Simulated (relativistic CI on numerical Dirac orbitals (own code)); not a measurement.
Method of calculation: Dirac-Coulomb-Breit CI, orbitals from a KLI potential per configuration, a model potential for QED, unscaled Slater integrals (own radial code, finite nucleus).

Configurations in the expansion (outside the closed core [Ne]): 3s2, 3s.3p, 3p2, 3s.3d, 3d2, 3p.3d, 3p.4s, 3s.4s, 3d.4s, 3s.4p, 3s.4d, 3s.4f, 3s.5s, 3s.5p, 4s2, 3s.5d, 3s.5f, 3s.5g, 3s.6s, 3s.6p, 3s.6d. Levels of other configurations are missing.

At this charge energies of transitions that change n are usually good to better than 1 %, and those within a shell (Δn = 0) to a few per cent.

Outline of the computed level scheme of Bh XCVI. Lowest level of each configuration: 3s2 1S_0 at 0.00 eV; 3s.3p 3P°_0 at 259.13 eV; 3p2 3P_0 at 612.34 eV; 3s.3d 3D_1 at 2961.91 eV; 3p.3d 3F°_2 at 3236.07 eV; 3d2 3F_2 at 5947.52 eV; 3s.4s 3S_1 at 8283.41 eV; 3s.4p 3P°_0 at 8416.00 eV; 3p.4s 3P°_0 at 8587.50 eV.

Some strong electric-dipole decays among the lowest 43 levels: 3s.4s 1S_0 → 3s.3p 1P°_1 (3.8e+14 s⁻¹); 3p.4s 3P°_0 → 3p2 3P_1 (3.7e+14 s⁻¹); 3s.4s 3S_1 → 3s.3p 3P°_2 (3.2e+14 s⁻¹); 3s.4p 3P°_1 → 3s2 1S_0 (2.8e+14 s⁻¹); 3p.4s 3P°_1 → 3p2 1D_2 (1.8e+14 s⁻¹); 3p2 1S_0 → 3s.3p 1P°_1 (1.7e+14 s⁻¹); 3s.3d 3D_2 → 3s.3p 3P°_1 (1.4e+14 s⁻¹); 3p.3d 3F°_3 → 3s.3d 3D_2 (1.4e+14 s⁻¹).

LS names give the leading component of a level, which can be under half, so a name can repeat, a term be missing and a line seem to break the LS rules.

The run behind this needed 0.95 s on one thread (processor not recorded).
